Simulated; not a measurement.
Species: Db12+. Configuration: [Rn] 5f7. All-electron calculation, scalar-relativistic Kohn-Sham, LDA (Slater exchange, Perdew-Wang correlation), spin-polarised, spherical densities, finite nucleus; open shells are filled with parallel spins first (spin-orbit coupling, left out, can overturn this in heavy ions); Fermi nuclear charge, rms radius 5.96 fm (estimated from 0.836 A^(1/3) + 0.57 fm). Program: a radial shooting solver on a logarithmic mesh with Libxc functionals.

Radial electron density D(r) = 4 pi r^2 rho(r):

r (bohr),D(r) (e/bohr),spin D(r)
0.0006317,27.17,-0.0000662
0.0008425,37.92,-0.0000912
0.001115,51.55,-0.000122
0.001487,69.17,-0.000159
0.001967,89.58,-0.000200
0.002624,112.7,-0.000240
0.003472,134.7,-0.000272
0.00463,152.3,-0.000292
0.006127,159.8,-0.000308
0.008171,155.2,-0.000364
0.01081,143.0,-0.000560
0.01442,137.1,-0.00106
0.01908,153.5,-0.00191
0.02525,190.0,-0.00276
0.03367,215.2,-0.00146
0.04455,198.0,0.0125
0.05942,171.0,0.0906
0.07862,191.6,0.390
0.1049,210.6,1.25
0.1387,162.1,2.72
0.1851,142.4,3.70
0.2448,160.8,2.25
0.3266,106.2,-0.0142
0.4321,62.49,2.81
0.5763,57.38,9.77
0.7625,37.90,11.0
1.009,21.34,5.82
1.346,9.178,1.31
1.78,1.773,0.0922
2.375,0.09269,-0.000860
3.142,0.001068,-0.0000604

D(r) has 4 maxima, at r = 0.00633, 0.0345, 0.0992, 0.235 bohr, and minima at 0.0139, 0.0614, 0.171 bohr, inside which lie 1.80, 10.65, 30.25 electrons.

The run behind this took 0.31 s of wall time on one thread (processor not recorded).
